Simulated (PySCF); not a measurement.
Molecule: 3,5-dimethyl-1,2-azaphosphinine (as named in the source), C6H8NP.

Geometry:
```tsv
atom	x (Å)	y (Å)	z (Å)
C1	-2.393	-0.978	0.156
C2	-1.279	0.019	0.031
C3	-1.575	1.359	-0.292
N4	-0.705	2.341	-0.396
P5	0.925	2.193	-0.179
C6	1.146	0.502	0.190
C7	2.531	-0.028	0.432
C8	0.046	-0.361	0.253
H9	-2.048	-1.999	-0.059
H10	-2.808	-0.978	1.178
H11	-3.221	-0.742	-0.529
H12	-2.631	1.616	-0.476
H13	3.275	0.782	0.467
H14	2.586	-0.582	1.383
H15	2.832	-0.722	-0.370
H16	0.234	-1.416	0.493
```

Geometry PBE0-D3(BJ)/def2-SVP throughout; GIAO in PySCF 2.14.0 with density-fitted response routines, gas phase, one conformer, non-relativistic; equivalent atoms averaged; functional PBE0.

(1) How do the shifts δ (against TMS, NH3, H3PO4 at the same level) depend on the basis set? (a selection of nuclei; ppm; last column core-seconds on 1 thread of an Arm Neoverse V1, shared host)

(2) Which nucleus among those listed moves most, in ppm?

(3) Taking the largest basis, def2-TZVP (302 functions), as the yardstick, rank the others by their worst heavy-atom deviation.

Results:

(1) 
| basis set | functions | C6 | C3 | C8 | C1 | C7 | N4 | P5 | H12 | H16 | core-s |
| --- | --- | --- | --- | --- | --- | --- | --- | --- | --- | --- | --- |
| pcSseg-0 | 92 | 191.3 | 167.9 | 147.9 | 26.3 | 25.6 | 472.8 | 263.6 | 9.92 | 7.58 | 9.7 |
| cc-pVDZ | 156 | 178.7 | 154.2 | 138.7 | 22.8 | 22.1 | 398.9 | 260.3 | 9.43 | 7.58 | 20 |
| def2-SVP | 156 | 175.5 | 153.1 | 137.8 | 21.8 | 20.6 | 400.0 | 264.6 | 9.26 | 7.59 | 18 |
| aug-cc-pVDZ | 260 | 178.0 | 155.0 | 137.7 | 22.0 | 21.1 | 392.5 | 248.7 | 9.70 | 7.91 | 47 |
| def2-TZVP | 302 | 183.6 | 162.1 | 145.7 | 22.4 | 21.1 | 413.7 | 276.9 | 9.60 | 7.83 | 55 |

(2) N4 (pyridine-type ring nitrogen): from 392.5 ppm with aug-cc-pVDZ to 472.8 ppm with pcSseg-0. The smallest spread is 0.33 ppm, at H16. Proton shifts span only some 12 ppm, so a few tenths of a ppm matter as much there as several ppm in carbon.

(3) def2-SVP 13.7 ppm (156 functions), cc-pVDZ 16.6 ppm (156 functions), aug-cc-pVDZ 28.3 ppm (260 functions), pcSseg-0 59.1 ppm (92 functions).

A small basis that lands close on one nucleus may do so by chance; judge by the trend and by all nuclei.
